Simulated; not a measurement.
All-electron atom: Sr VII in [Ar] 3d10 4s2 4p2. Calculated with a radial shooting solver on a logarithmic mesh with Libxc functionals: scalar-relativistic Kohn-Sham, PBEsol, spin-polarised, spherical densities, finite nucleus; open shells are filled with parallel spins first (spin-orbit coupling, left out, can overturn this in heavy ions); Fermi nuclear charge, rms radius 4.224 fm.

Normalised radial functions P(r) = r R(r), r in bohr:

r	4s up	4s down	4p up
0.001319	0.0361	0.0364	0.0006
0.001499	0.0406	0.0408	0.0007
0.001717	0.0458	0.0461	0.0009
0.001952	0.0513	0.0517	0.0012
0.002236	0.0578	0.0582	0.0015
0.002541	0.0646	0.0651	0.0019
0.002911	0.0725	0.0731	0.0025
0.003309	0.0807	0.0813	0.0031
0.003791	0.0902	0.0909	0.0040
0.004309	0.0999	0.1006	0.0050
0.004936	0.1109	0.1117	0.0064
0.00561	0.1220	0.1229	0.0081
0.006428	0.1344	0.1353	0.0104
0.007306	0.1464	0.1475	0.0130
0.00837	0.1594	0.1606	0.0166
0.009513	0.1716	0.1728	0.0208
0.0109	0.1839	0.1852	0.0263
0.01239	0.1945	0.1959	0.0328
0.01419	0.2039	0.2053	0.0413
0.01613	0.2102	0.2117	0.0510
0.01848	0.2131	0.2147	0.0636
0.021	0.2113	0.2128	0.0778
0.02387	0.2038	0.2053	0.0945
0.02735	0.1884	0.1897	0.1153
0.03108	0.1656	0.1668	0.1377
0.03561	0.1315	0.1324	0.1646
0.04047	0.0895	0.0901	0.1924
0.04637	0.0343	0.0345	0.2236
0.0527	-0.0266	-0.0268	0.2533
0.06038	-0.0985	-0.0992	0.2832
0.06862	-0.1691	-0.1704	0.3070
0.07862	-0.2417	-0.2434	0.3242
0.08936	-0.3005	-0.3027	0.3288
0.1024	-0.3441	-0.3466	0.3166
0.1164	-0.3585	-0.3610	0.2850
0.1333	-0.3370	-0.3393	0.2265
0.1515	-0.2766	-0.2784	0.1467
0.1736	-0.1688	-0.1697	0.0371
0.1973	-0.0314	-0.0312	-0.0840
0.226	0.1390	0.1404	-0.2213
0.2569	0.3023	0.3049	-0.3447
0.2943	0.4517	0.4551	-0.4515
0.3345	0.5423	0.5461	-0.5113
0.3802	0.5618	0.5650	-0.5164
0.4356	0.4887	0.4905	-0.4510
0.495	0.3304	0.3301	-0.3208
0.5672	0.0822	0.0789	-0.1178
0.6446	-0.1985	-0.2045	0.1164
0.7385	-0.5051	-0.5130	0.3835
0.8394	-0.7602	-0.7678	0.6217
0.9616	-0.9556	-0.9600	0.8279
1.093	-1.0432	-1.0429	0.9520
1.252	-1.0247	-1.0198	0.9914
1.423	-0.9137	-0.9073	0.9391
1.63	-0.7287	-0.7241	0.8045
1.853	-0.5314	-0.5307	0.6327
2.123	-0.3384	-0.3414	0.4410
2.413	-0.1970	-0.2011	0.2826
2.765	-0.0967	-0.1000	0.1557
3.142	-0.0428	-0.0449	0.0778
3.6	-0.0151	-0.0161	0.0317
4.091	-0.0047	-0.0051	0.0115
4.687	-0.0011	-0.0012	0.0032
5.327	-0.0002	-0.0003	0.0008

4s up: eigenvalue -117.77 eV, 3 radial nodes at r = 0.0499, 0.203, 0.590 bohr, <r> = 1.25 bohr, 90 % of the charge inside 1.79 bohr. 4s down: eigenvalue -114.43 eV, 3 radial nodes at r = 0.0499, 0.202, 0.589 bohr, <r> = 1.25 bohr, 90 % of the charge inside 1.80 bohr. 4p up: eigenvalue -96.958 eV, 2 radial nodes at r = 0.181, 0.606 bohr, <r> = 1.36 bohr, 90 % of the charge inside 1.96 bohr.

Timing: the run behind this took 0.15 s of wall time on one thread (processor not recorded).
